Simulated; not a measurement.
Values are calculated unless marked as measured or tabulated.
The curium ion Cm23+, 73 electrons, occupied as [Xe] 4f14 5d5 (the NIST ground configuration).

Code: a radial shooting solver on a logarithmic mesh with Libxc functionals. Model: Dirac Kohn-Sham, PBE, spin-unpolarised, spherical densities, point nucleus; open shells are shared between the two j in proportion to 2j + 1.

Energy parts (eV):
| part | energy |
|---|---|
| total | -848287.87 |
| kinetic | 1069646.20 |
| electron-nucleus | -2176973.19 |
| Hartree | 272555.23 |
| exchange-correlation | -13516.10 |

Orbitals (lengths in bohr, moments of r in powers of bohr):
| orbital | occ. | eigenvalue (eV) | <r^4> |
|---|---|---|---|
| 1s1/2 | 2 | -129197.6 | 1.549e-07 |
| 2s1/2 | 2 | -24975.70 | 0.00002056 |
| 2p1/2 | 2 | -24124.83 | 0.00001163 |
| 2p3/2 | 4 | -19379.72 | 0.00002368 |
| 3s1/2 | 2 | -6798.475 | 0.0007293 |
| 3p1/2 | 2 | -6414.083 | 0.0006144 |
| 3p3/2 | 4 | -5307.022 | 0.001029 |
| 3d3/2 | 4 | -4713.496 | 0.0006434 |
| 3d5/2 | 6 | -4494.631 | 0.0007436 |
| 4s1/2 | 2 | -2170.026 | 0.01431 |
| 4p1/2 | 2 | -1994.935 | 0.01440 |
| 4p3/2 | 4 | -1697.659 | 0.02272 |
| 4d3/2 | 4 | -1423.541 | 0.02298 |
| 4d5/2 | 6 | -1369.420 | 0.02594 |
| 4f5/2 | 6 | -1009.130 | 0.02457 |
| 4f7/2 | 8 | -994.3267 | 0.02598 |
| 5s1/2 | 2 | -878.3220 | 0.2103 |
| 5p1/2 | 2 | -805.6122 | 0.2367 |
| 5p3/2 | 4 | -722.1603 | 0.3466 |
| 5d3/2 | 2 | -611.6474 | 0.4459 |
| 5d5/2 | 3 | -597.2747 | 0.4893 |

The highest occupied level is 5d5/2 at -597.27 eV. The density falls to 0.001 e/bohr^3 at r = 1.65 bohr. Summed over all electrons, <r^2> = 10.81 bohr^2, which gives a Langevin (diamagnetic) susceptibility term of -8.56 x 10^-6 cm^3/mol.

Timing: the calculation behind this took 0.14 s of wall time on one thread (processor not recorded).
